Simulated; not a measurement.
Reactions of `C[Si](C)(F)[AlH2]`.

Computed with an electronic-structure code on PBE0-D4/def2-TZVP structures; ΔE is electronic, products minus reactants. CCSD(T)/CBS is the MP2 limit (def2-TZVPP, def2-QZVPP) plus CCSD(T) − MP2 in def2-TZVPP, frozen cores. This one scheme is used for every species, atoms too. Functionals use def2-TZVPP. B3LYP here is the variant with VWN-RPA as its local correlation; programs differ in this. Open shells (•) are unrestricted, without spin–orbit coupling. Spin–orbit coupling would lower the free atoms: a little for Al, C, F, Si. For Br outer-core shells are correlated without core-valence functions, so the limit isn't a true one: a few kJ/mol of doubt a bond, and 10 to 20 or more in all where bonds break to atoms. Scalar relativity is left out up to krypton. Each species was taken in one conformer, which may not be the lowest. Close contacts that the SMILES don't draw, and that count in the energies: H···Al 1.95 Å in `BN([SiH3])[CH2][AlH2]`; F···Al 2.07 Å in `C[CH]([AlH2])[SiH2]F`.

```
                                                                       reaction  CCSD(T)/CBS(def2) (kJ/mol)
                                   `C[Si](C)(F)[AlH2]` → `[F][AlH2]` + `C[Si]C`                         166
        `C[Si](C)(F)[AlH2]` + `F[SiH2]SS` → `F[SiH2][S][AlH2]` + `C[Si](C)(F)S`                        -260
`C[Si](C)(F)[AlH2]` + `BN([SiH3])CC` → `C[Si](C)(C)F` + `BN([SiH3])[CH2][AlH2]`                         -75
                          `C[Si](C)(F)[AlH2]` + H–F → `C[Si](C)(F)F` + `[AlH3]`                           ?
                                   `C[Si](C)(F)[AlH2]` → `C[CH]([AlH2])[SiH2]F`                          24
                             `C[Si](C)(F)[AlH2]` + H₂ → `C[SiH](C)[AlH2]` + H–F                         115
                          `C[Si](C)(F)[AlH2]` + H₂S → `C[Si](C)(F)S` + `[AlH3]`                         -82
                         `C[Si](C)(F)[AlH2]` + HBr → `C[Si](C)(F)Br` + `[AlH3]`                           ?
                             `C[Si](C)(F)[AlH2]` → Al• + 2 C• + F• + 8 H• + Si•                        4570
                              `C[Si](C)(F)[AlH2]` → `[CH3][Al]([F])[CH2][SiH3]`                           ?
```

(1) Fill in the missing values. (Estimate.)

Largest T1 diagnostic: 0.018, for Al•.

## Answers

(1) The program gave: `C[Si](C)(F)[AlH2]` + H–F → `C[Si](C)(F)F` + `[AlH3]`: -177.9 kJ/mol; `C[Si](C)(F)[AlH2]` + HBr → `C[Si](C)(F)Br` + `[AlH3]`: -128.9 kJ/mol; `C[Si](C)(F)[AlH2]` → `[CH3][Al]([F])[CH2][SiH3]`: -87.1 kJ/mol.

Wall times of runs on species here (2 to 15 atoms): PBE0-D4/def2-TZVPP single point (19 runs), 0.05 to 7 s each on 2 to 4 threads; PBE0-D4/def2-TZVP relaxation (19 runs), 0.15 s to 5.7 min each on 2 to 4 threads, plus one NVIDIA H100 GPU for one of the runs; MP2/def2-QZVPP single point (13 runs), 9.5 to 62 s each on 2 to 4 threads, plus one NVIDIA H100 GPU for one of the runs; PBE0-D4/def2-TZVP vibrational analysis (16 runs), 0.15 s to 7.2 min each on 2 to 4 threads. They ran on various AMD EPYC, Arm Neoverse and Intel Xeon processors (where recorded). Some hosts and some GPUs were shared with other jobs. The program was a development build.
